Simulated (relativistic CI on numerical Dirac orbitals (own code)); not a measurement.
Line list: Forbidden lines, Bk⁶³⁺

Method of calculation: Dirac-Coulomb-Breit CI, orbitals from a KLI potential per configuration, model QED, unscaled Slater integrals (own radial code, finite nucleus).

CI space (outside the closed core [Ar] 3d10): 4s2.4p4, 4s2.4p3.4d, 4s.4p5, 4p6, 4s2.4p3.4f, 4s.4p4.4d, 4s.4p4.4f, 4s2.4p2.4d.4f, 4s.4p3.4d2, 4p5.4d, 4p5.4f, 4p4.4d2, 4p3.4d3, 4p3.4d2.4f. Double excitations out of closed p, d and f shells are left out; levels of such configurations are missing from the list, as are those of other unlisted configurations, and high levels can miss mixing partners.

| λ vac (nm) | Lower | Upper | Type | A (s⁻¹) | E lower (eV) | E upper (eV) |
| --- | --- | --- | --- | --- | --- | --- |
| 1.5221 | 4s2.4p3.4d 3F°_4 [7] | 4s.4p3.4d2 3H°_6 [131] | E2 | 1.32e+09 | 321.22 | 1135.77 |
| 1.5261 | 4s2.4p3.4d 3F°_3 [6] | 4s.4p3.4d2 3F°_4 [118] | E2 | 1.65e+09 | 243.12 | 1055.52 |
| 2.9078 | 4s2.4p3.4d 3F°_4 [7] | 4s2.4p3.4d 1F°_3 [40] | M1 | 2.61e+08 | 321.22 | 747.62 |
| 2.9226 | 4s2.4p3.4d 3D°_3 [33] | 4s2.4p3.4d 3D°_2 [137] | M1 | 4.34e+08 | 719.00 | 1143.22 |
| 2.9532 | 4s2.4p4 3P_1 [11] | 4s2.4p4 3P_0 [49] | M1 | 1.24e+09 | 407.98 | 827.81 |
| 2.9929 | 4s2.4p4 3P_2 [1] | 4s2.4p4 1D_2 [12] | E2 | 8.16e+07 | 0.00 | 414.26 |
| 2.9929 | 4s2.4p4 3P_2 [1] | 4s2.4p4 1D_2 [12] | M1 | 3.01e+08 | 0.00 | 414.26 |
| 3.0112 | 4s2.4p3.4d 3D°_2 [3] | 4s2.4p3.4d 3G°_4 [27] | E2 | 2.42e+07 | 236.79 | 648.54 |
| 3.0294 | 4s2.4p3.4d 3F°_4 [7] | 4s2.4p3.4d 3G°_5 [36] | E2 | 4.98e+07 | 321.22 | 730.49 |
| 3.0294 | 4s2.4p3.4d 3F°_4 [7] | 4s2.4p3.4d 3G°_5 [36] | M1 | 9.70e+07 | 321.22 | 730.49 |
| 3.0390 | 4s2.4p4 3P_2 [1] | 4s2.4p4 3P_1 [11] | E2 | 5.65e+07 | 0.00 | 407.98 |
| 3.0390 | 4s2.4p4 3P_2 [1] | 4s2.4p4 3P_1 [11] | M1 | 4.96e+08 | 0.00 | 407.98 |
| 3.0486 | 4s2.4p3.4d 3F°_4 [7] | 4s2.4p3.4d 3F°_4 [35] | E2 | 3.25e+07 | 321.22 | 727.91 |
| 3.0486 | 4s2.4p3.4d 3F°_4 [7] | 4s2.4p3.4d 3F°_4 [35] | M1 | 7.00e+07 | 321.22 | 727.91 |
| 3.0582 | 4s2.4p3.4d 3F°_3 [6] | 4s2.4p3.4d 3G°_4 [27] | E2 | 5.36e+07 | 243.12 | 648.54 |
| 3.0582 | 4s2.4p3.4d 3F°_3 [6] | 4s2.4p3.4d 3G°_4 [27] | M1 | 9.42e+07 | 243.12 | 648.54 |
| 3.1025 | 4s2.4p3.4d 3D°_2 [8] | 4s2.4p3.4d 3F°_4 [35] | E2 | 3.27e+07 | 328.28 | 727.91 |
| 3.1035 | 4s2.4p4 1S_0 [2] | 4s2.4p4 1D_2 [12] | E2 | 1.98e+07 | 14.77 | 414.26 |
| 3.1137 | 4s2.4p3.4d 3F°_4 [7] | 4s2.4p3.4d 5D°_4 [34] | E2 | 1.48e+07 | 321.22 | 719.41 |
| 3.1137 | 4s2.4p3.4d 3F°_4 [7] | 4s2.4p3.4d 5D°_4 [34] | M1 | 3.80e+08 | 321.22 | 719.41 |
| 3.1531 | 4s2.4p4 1S_0 [2] | 4s2.4p4 3P_1 [11] | M1 | 1.82e+08 | 14.77 | 407.98 |
| 3.2070 | 4s2.4p3.4d 3D°_3 [9] | 4s2.4p3.4d 3G°_5 [36] | E2 | 2.05e+07 | 343.89 | 730.49 |
| 3.2285 | 4s2.4p3.4d 3D°_3 [9] | 4s2.4p3.4d 3F°_4 [35] | M1 | 3.90e+07 | 343.89 | 727.91 |
| 3.3016 | 4s2.4p3.4d 3D°_3 [9] | 4s2.4p3.4d 5D°_4 [34] | M1 | 1.69e+08 | 343.89 | 719.41 |
| 3.8597 | 4s2.4p4 3P_2 [1] | 4s2.4p3.4d 3F°_4 [7] | M2 | 6.16e+04 | 0.00 | 321.22 |
| 5.1413 | 4s2.4p4 3P_2 [1] | 4s2.4p3.4d 3P°_0 [4] | M2 | 1.13e+00 | 0.00 | 241.15 |
| 15.873 | 4s2.4p3.4d 3F°_3 [6] | 4s2.4p3.4d 3F°_4 [7] | M1 | 2.82e+06 | 243.12 | 321.22 |
| 83.941 | 4s2.4p4 3P_2 [1] | 4s2.4p4 1S_0 [2] | E2 | 1.78e+01 | 0.00 | 14.77 |
| 284.19 | 4s2.4p3.4d 3D°_2 [3] | 4s2.4p3.4d 3P°_0 [4] | E2 | 3.49e-02 | 236.79 | 241.15 |

Terms are leading LS components. Brackets give the number of a level in order of energy, since labels repeat. The list gives strong lines, with weight on those to low levels, among the lowest 200 of 2773 levels, so that lines to higher ones, which can be the strongest, are missing. Levels whose partners in the same complex of configurations lie outside the list can be far off, and so can their lines. Rates are taken at the computed energies, electric ones in the length gauge.

At this charge energies of transitions that change n are usually good to better than 1 %, and those within a shell (Δn = 0) to a few per cent.

LS names give the leading component of a level, which can be under half, so a name can repeat, a term be missing and a line seem to break the LS rules.

Time and hardware: the calculation behind this took 2.5 s of wall time on one thread of Arm Neoverse V1. The host was shared with other jobs, which can slow a run.
